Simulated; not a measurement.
Reaction (ligand exchange at the In–C bond): `C[CH2][In]([NH2])[SH]` + H–F → `[NH2][In]([F])[SH]` + `CC`

Computed with an electronic-structure code on PBE0-D4/def2-TZVP structures; ΔE is electronic, products minus reactants. CCSD(T)/CBS adds triple-zeta CCSD(T) − MP2 to the extrapolated MP2 energy (def2 sets, frozen cores). This one scheme is used for every species. Functionals use def2-TZVPP. B3LYP here is the variant with VWN-RPA as its local correlation; programs differ in this. def2 core potentials past Kr. For In outer-core shells are correlated without core-valence functions, which leaves a few kJ/mol of doubt a bond. Each species was taken in one conformer, which may not be the lowest.

| level | ΔE (kJ/mol) | difference from CCSD(T)/CBS |
| --- | --- | --- |
| r2SCAN-D4 | -96.1 | -15.9 |
| PBE0-D4 | -84.0 | -3.8 |
| B3LYP-D4 | -93.5 | -13.3 |
| ωB97X-V | -95.6 | -15.4 |
| ωB97M-V | -89.8 | -9.6 |
| B2PLYP | -96.0 | -15.8 |
| PBE0 | -90.0 | -9.8 |
| B3LYP | -103.9 | -23.7 |
| HF/def2-TZVPP | -113.2 | -33.0 |
| MP2/def2-TZVPP | -72.7 | 7.5 |
| SCS-MP2/def2-TZVPP | -82.9 | -2.7 |
| HF/def2-QZVPP | -114.8 | -34.6 |
| SCS-MP2/def2-QZVPP | -84.1 | -3.9 |
| HF/CBS(def2) | -115.0 | -34.8 |
| MP2/CBS(def2) | -73.8 | 6.4 |
| CCSD/CBS(def2) | -83.2 | -3.0 |
| CCSD(T)/CBS | -80.2 | 0 |

Largest T1 diagnostic among the species: 0.015.

The D4 term adds +10.4 kJ/mol with B3LYP and +6.1 kJ/mol with PBE0; it sums over pairs of atoms, weighted by their polarisabilities, and B3LYP, whose exchange is more repulsive, gets the larger term. In def2-TZVPP, CCSD(T) changes the Hartree–Fock value by +34.2 kJ/mol (the triples alone add +3.0 kJ/mol) and MP2 changes it by +40.6 kJ/mol. From PBE to PBE0 (25 % exact exchange), in def2-TZVPP and without D4, ΔE moves by +3.8 kJ/mol.

CCSD(T)/CBS has its own doubt, a few kJ/mol and more with outer-core shells, so smaller differences from it don't rank the levels.

Wall-clock times of runs on species here (2 to 13 atoms): B97M-V/def2-TZVPP single point (2 runs), 0.45 to 1.8 s each on 2 threads; r2SCAN-D4/def2-TZVPP single point (4 runs), 0.5 to 6 s each on 2 threads, plus one NVIDIA H100 GPU for one of the runs; MP2/def2-QZVPP single point, 7 s on one NVIDIA H100 GPU, with 2 threads; PBE0-D4/def2-TZVP relaxation (4 runs), 0.76 to 70 s each on 2 threads, plus one NVIDIA H100 GPU for one of the runs. The processor was AMD EPYC 7R13 (where recorded). Some hosts and some GPUs were shared, so the times are rough. The program was a development build.
